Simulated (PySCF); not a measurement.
The vertical singlet excitations below were computed for one of the candidates. The calculation used PySCF 2.14.0, density-fitted response routines, TDDFT CAM-B3LYP/def2-SVPD, vertical, gas phase, core orbitals frozen in the response. Geometries: PBE0-D3(BJ)/def2-SVP, one conformer each. Relativistic effects are left out although some hold elements past zinc.

| state | E (eV) | f | main configurations (H = HOMO, L = LUMO) |
| --- | --- | --- | --- |
| S1 | 6.19 | 0.0040 | H-1→L (76%), H-3→L (18%) |
| S2 | 6.56 | 0.455 | H→L (96%) |
| S3 | 7.03 | 0.011 | H-3→L (58%), H-1→L (18%), H-1→L+3 (10%) |
| S4 | 7.28 | 0.020 | H→L+1 (66%), H→L+2 (18%) |
| S5 | 7.35 | 0.0020 | H→L+2 (65%), H→L+1 (18%) |
| S6 | 7.47 | 0.025 | H-1→L+1 (50%), H-1→L+2 (27%), H→L+3 (13%) |
| S7 | 7.65 | 0.070 | H-2→L (81%), H-1→L+1 (12%) |
| S8 | 7.71 | 0.027 | H→L+4 (84%) |
| S9 | 7.72 | 0.0027 | H→L+3 (59%), H-1→L+2 (28%) |
| S10 | 7.90 | 0.065 | H-1→L+2 (29%), H-1→L+1 (29%), H→L+3 (20%) |

Triplets computed (Tamm–Dancoff): 4.18, 5.72, 6.17, 6.69 eV.

Problem. Which structure fits?
A. `COC1CC1`
B. `C=[CH][GeH]1[CH2]C[CH2]1`
C. `O=[C](O)[GeH]1[CH2]C[CH2]1`
D. `[SiH3]c1ccccc1`

Solution. B. Its S1 lies at 6.19 eV; the nearest of the others has S1 at 5.36 eV. S1 is HOMO-1→LUMO (76%), HOMO-3→LUMO (18%). Löwdin shares by element: HOMO carbon 54% or more, germanium 16% (atoms not listed hold the other 30%); LUMO carbon 58% or more, germanium 12%, hydrogen 5% or more (atoms not listed hold the other 25%). At the same level the other candidates give, for their lowest levels:
- `COC1CC1`: 7.19 eV (f 0.015); 7.69 eV (f 0.011); 7.86 eV (f 0.022); 8.07 eV (f 0.016); 8.19 eV (f 0.008); T1 7.04 eV; HOMO -8.69, LUMO 1.50 eV
- `[SiH3]c1ccccc1`: 5.36 eV (f 0.003); 5.99 eV (f 0.061); 6.88 eV (f 0.440); 6.91 eV (f 0.787); 6.93 eV (f 0.006); T1 4.01 eV; HOMO -8.60, LUMO 0.32 eV
- `O=[C](O)[GeH]1[CH2]C[CH2]1`: 5.08 eV (f 0.003); 6.50 eV (f 0.015); 6.73 eV (f 0.143); 7.12 eV (f 0.140); 7.57 eV (f 0.000); T1 4.44 eV; HOMO -8.99, LUMO 0.29 eV

Shape of the structure used: `[CH2:1]=[CH:2][GeH:3]1[CH2:4][CH2:5][CH2:6]1`: C1–C2–Ge3–C4 135°.

Timing: 4 timed runs behind this (TDDFT CAM-B3LYP/def2-SVPD; inputs of 13 to 16 atoms) took 95 s to 4.3 min of wall time each, on one thread of Arm Neoverse N1 or Arm Neoverse V1 (where recorded). Some hosts were shared with other jobs, which can slow a run.
